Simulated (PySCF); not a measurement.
**Structure from 2D NMR**

Compound of formula C$_{5}$H$_{12}$O$_{2}$Si. Correlations simulated from computed shifts and the bond graph:

HSQC (one-bond C–H):
```csv
δH,δC
4.11,66.3
4.04,66.3
2.22,34.7
1.05,6.3
1.05,34.7
0.41,9.0
```

COSY cross peaks (H two or three bonds apart, from the bond graph; peaks can be absent where the dihedral angle is near 90°):
```csv
δH,δH
4.97,0.41
4.11,4.04
4.11,2.22
4.11,1.05
4.04,2.22
4.04,1.05
2.22,1.05
1.05,0.41
```

HMBC (two and three bonds, from the bond graph):
```csv
δH,δC
4.97,"66.3, 9.0, 6.3"
4.11,"66.3, 34.7"
4.04,"66.3, 34.7"
2.22,66.3
1.05,9.0
1.05,66.3
0.41,6.3
```

Calculated, not measured (PySCF 2.14.0 with density-fitted response routines): PBE0-D3(BJ)/def2-SVP structure, σ from GIAO-PBE0/pcSseg-1. In vacuum, averaged over atoms made equivalent by symmetry, fast rotation or ring inversion, non-relativistic, one computed conformer.

Shifts are taken against calculated references (same method and geometry level): $^{1}$H (σ = 31.27 ppm) and $^{13}$C (σ = 184.41 ppm) vs TMS.

Exchangeable hydrogens are left out of these lists.

Question: Which molecule is this?

Answer: `CC[SiH]1OCCCO1`.

Numbering as in the mapped SMILES `[CH3:1][CH2:2][SiH:3]1[O:4][CH2:5][CH2:6][CH2:7][O:8]1`. Each H is labelled by its parent atom. Ha(C5), Ha(C6), Ha(C7) are cis to C2 on the ring; Hb(C5), Hb(C6), Hb(C7) are trans to C2 on the ring.

δC 66.3 is C5/C7, an sp3 CH2 bonded to O (δH 4.11, 4.04). δC 34.7 is C6, an sp3 CH2 in a ring (δH 2.22, 1.05). δC 9.0 is C2, an sp3 CH2 bonded to Si (δH 0.41). δC 6.3 is C1, a methyl carbon (δH 1.05). COSY links 4.97–0.41, 4.11–4.04, 4.11–2.22, 4.11–1.05, 4.04–2.22, 4.04–1.05.

The data come from this structure; uniqueness wasn't tested.

Shifts are as computed. Against solution values, carbons near 30 ppm lie about +2 ppm off and those near 130 ppm about +5 ppm. Of 1211 compounds with measured shifts, 218 miss one by over three times the rms of a fit or turn the order of signals round; such compounds aren't used in these exercises.

Run time: the PBE0/pcSseg-1 NMR shielding run behind this (20 atoms in its input) took 45 s of wall time on one thread of AMD EPYC 7R43, with a peak memory of 0.94 GiB. The host was shared with other jobs, which can slow a run.
